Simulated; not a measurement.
Results of a calculation; reference values are marked as such.
Q: Coulomb parameter of the 5f shell of neutral curium in the model configuration [Rn] 5f6 6d1 7s2 7p1, as a second difference U = [E(n + 0.5) + E(n - 0.5) - 2 E(n)] / (0.5)^2 with all orbitals relaxed. "Bare": the charge of the atom changes with n. "Screened": the 7p shell takes up the change at fixed total charge, which measures U(5f,5f) + U(7p,7p) - 2 U(5f,7p). Code: a radial shooting solver on a logarithmic mesh with Libxc functionals. Model: scalar-relativistic Kohn-Sham, PBEsol, spin-unpolarised, spherical densities, finite nucleus; Fermi nuclear charge, rms radius 5.8153 fm. Estimate both.

A: U(bare) = 11.453 eV, U(screened by 7p) = 5.952 eV, against the Slater integral F0(5f,5f) = 21.156 eV with frozen orbitals. The step up makes a negative ion, whose loosely bound charge lowers the bare value.

Time and hardware: 5 timed runs behind this took 0.19 to 0.21 s of wall time each (median 0.2 s), on one thread (processor not recorded).
